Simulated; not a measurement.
System: C$_{2}$H$_{3}$F$_{2}$, net charge 0, doublet state. It need not be the lowest isomer of its formula. 
Structure (B3LYP-D3(BJ)/def2-TZVP minimum search):
```xyz
7

C      1.3722     0.0569     0.2737
C     -0.0995    -0.0259     0.3238
F     -0.6671     1.0911    -0.2380
F     -0.5476    -1.1179    -0.3777
H      1.8531     1.0183     0.3687
H      1.9543    -0.8515     0.2505
H     -0.5116    -0.1122     1.3373
```
Charge 0, spin multiplicity 2.

Basis-set convergence of Hartree-Fock and CCSD(T) correlation energies (hartree) with the program. Correlated levels leave the core frozen unless marked. Open shells are spin-unrestricted. No spin-orbit coupling. No relativistic terms.

```json
[
 {"basis": "cc-pVDZ", "functions": "71", "E(HF)": "-276.32414", "E(corr, CCSD(T))": "-0.66316"},
 {"basis": "cc-pVTZ", "functions": "162", "E(HF)": "-276.41660", "E(corr, CCSD(T))": "-0.85562"},
 {"basis": "cc-pVQZ", "functions": "310", "E(HF)": "-276.43826", "E(corr, CCSD(T))": "-0.92112"},
 {"basis": "cc-pV5Z", "functions": "529", "E(HF)": "-276.44408", "E(corr, CCSD(T))": "-0.94459"}
]
```

Extrapolating the two largest sets (X = 4 and 5) as X^-3: E(corr) = (125·(-0.94459) - 64·(-0.92112))/61 = -0.9692 Eh, an estimate of the basis-set limit. The largest set recovers 97.5 % of it, the smallest 68.4 %.
